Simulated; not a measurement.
All-electron atom: Pa13+ in [Xe] 4f14 5d10.

Method: non-relativistic Kohn-Sham, PBE, spin-polarised, spherical densities, point nucleus; relativity is left out, which matters for an element this heavy; computed with a radial shooting solver on a logarithmic mesh with Libxc functionals.

Energy parts (eV):
| part | energy |
|---|---|
| total | -679460.56 |
| kinetic | 679332.77 |
| electron-nucleus | -1596341.11 |
| Hartree | 248994.38 |
| exchange-correlation | -11446.60 |

Orbitals (lengths in bohr, moments of r in powers of bohr):
orbital  occ.  eigenvalue (eV)      <r>  <1/r>
1s          2        -98392.04  0.01662  90.44
2s          2        -17182.47  0.06959  21.43
2p          6        -16623.09  0.05869  21.48
3s          2        -4456.996   0.1734  8.429
3p          6        -4184.293   0.1645  8.393
3d         10        -3674.916   0.1426  8.342
4s          2        -1259.859   0.3707  3.808
4p          6        -1134.621   0.3704  3.731
4d         10        -901.4099   0.3671  3.579
4f         14        -579.2157   0.3550  3.338
5s          2        -420.1568   0.7613  1.776
5p          6        -371.5458   0.7913  1.693
5d         10        -286.0989   0.8666  1.516

The highest occupied level is 5d at -286.10 eV. Summed over all electrons, <r^2> = 19.32 bohr^2, which gives a Langevin (diamagnetic) susceptibility term of -15.3 x 10^-6 cm^3/mol. The density falls to 0.001 e/bohr^3 at r = 2.08 bohr. The electron density at the nucleus is 5.436e+05 e/bohr^3.

The run behind this needed 0.24 s of wall time on one thread (processor not recorded).
